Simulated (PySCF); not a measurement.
# Frontier orbitals and the lowest excitations

Species: (H2Al-mu-NHMe)2, C2H12Al2N2.
Geometry (PBE0-D3(BJ)/def2-SVP, Å), atoms numbered from 1 in this order:
```xyz
18
C2H12Al2N2 angstrom
Al     0.2989    1.1513   -0.7473
H      1.7809    1.7431   -0.6692
H     -0.8592    1.7992   -1.6361
N     -0.3929    0.7887    1.0620
C     -1.6793    1.3841    1.4469
Al    -0.3217   -1.1561    0.7447
H      0.8254   -1.8171    1.6382
H     -1.8097   -1.7294    0.6534
N      0.3877   -0.7926   -1.0582
C      1.6843   -1.3767   -1.4264
H      0.3126    1.0459    1.7557
H     -1.6242    2.4833    1.4987
H     -2.0306    1.0094    2.4218
H     -2.4424    1.1265    0.6985
H     -0.3062   -1.0561   -1.7606
H      2.0370   -1.0102   -2.4038
H      1.6435   -2.4773   -1.4636
H      2.4395   -1.0991   -0.6770
```

Method used: PySCF, TDDFT PBE0/def2-SVPD, vertical, gas phase, core orbitals frozen in the response.

Frontier orbitals with the atoms that hold most of them (Löwdin shares over 4%, at most four atoms; ? is withheld):

```json
{"orbital": "HOMO-3", "ε (eV)": "-8.65", "atoms": "N9 25%, N4 25%, C5 8%, C10 8%"}
{"orbital": "HOMO-2", "ε (eV)": "-7.95", "atoms": "Al6 21%, H8 16%, H7 16%, Al1 15%"}
{"orbital": "HOMO-1", "ε (eV)": "-7.91", "atoms": "?"}
{"orbital": "HOMO", "ε (eV)": "?", "atoms": "N4 20%, N9 19%, Al1 12%, Al6 11%"}
{"orbital": "LUMO", "ε (eV)": "-0.23", "atoms": "?"}
{"orbital": "LUMO+1", "ε (eV)": "0.17", "atoms": "Al1 24%, Al6 24%, H11 6%, H15 6%"}
{"orbital": "LUMO+2", "ε (eV)": "0.64", "atoms": "Al6 26%, Al1 26%"}
```

**Question.** Which atoms hold the HOMO-1, and with what shares?

**Answer.** Al1 (bonded to 2 N and 2 H) 22%; H3 (bonded to Al) 16%; Al6 (bonded to 2 N and 2 H) 15%; H2 (bonded to Al) 15%. By element: aluminium 37%, hydrogen 31% or more.

**Question.** Give the leading atoms of the LUMO.

**Answer.** Al6 (bonded to 2 N and 2 H) 17%; Al1 (bonded to 2 N and 2 H) 17%; C5 (bonded to N and 3 H) 7%; C10 (bonded to N and 3 H) 7%. By element: aluminium 34%, carbon 13%.

**Question.** What is the HOMO energy, and the HOMO–LUMO gap?

**Answer.** ε(HOMO) = -7.76 eV; the gap is 7.53 eV (0.2768 hartree).

**Question.** The HOMO–LUMO gap is 7.53 eV. Where does the response calculation put the lowest singlet, and from which orbitals?

**Answer.** S1 is at 6.31 eV (f = 0.0000), 1.22 eV below the gap, made of HOMO→LUMO (97%). Without the coupling terms of the response equations the lowest excitation would equal the gap.

**Question.** Give energy, strength and leading configuration of S1, S2, S3, S4, S5 and S6, and follow the Löwdin shares of the leading atoms from the occupied to the empty orbital.

**Answer.** 
- S1 (6.31 eV, f 0.0000), HOMO→LUMO (97%): N4 20% → at most 7%, N9 19% → at most 7%, Al6 11% → 17%, Al1 12% → 17%
- S2 (6.53 eV, f 0.0002), HOMO-1→LUMO (94%): Al1 22% → 17%, H3 16% → at most 7%, Al6 15% → 17%
- S3 (6.58 eV, f 0.0000), HOMO-2→LUMO (94%): Al6 21% → 17%, H8 16% → at most 7%, Al1 15% → 17%
- S4 (6.86 eV, f 0.015), HOMO→LUMO+1 (94%): N4 20% → at most 7%, N9 19% → at most 7%, Al1 12% → 24%, Al6 11% → 24%
- S5 (6.98 eV, f 0.0002), HOMO-1→LUMO+1 (91%): Al1 22% → 24%, H3 16% → at most 7%, Al6 15% → 24%
- S6 (7.09 eV, f 0.108), HOMO-2→LUMO+1 (96%): Al6 21% → 24%, H8 16% → at most 7%, Al1 15% → 24%

Löwdin shares depend on the basis, the more so with diffuse functions.

One conformer stands for the species.

Timing: the TDDFT PBE0/def2-SVPD run behind this (18 atoms in its input) took 51 s (wall time) on one thread of Arm Neoverse V1, with a peak memory of 0.95 GiB. The host was shared with other jobs, which can slow a run.
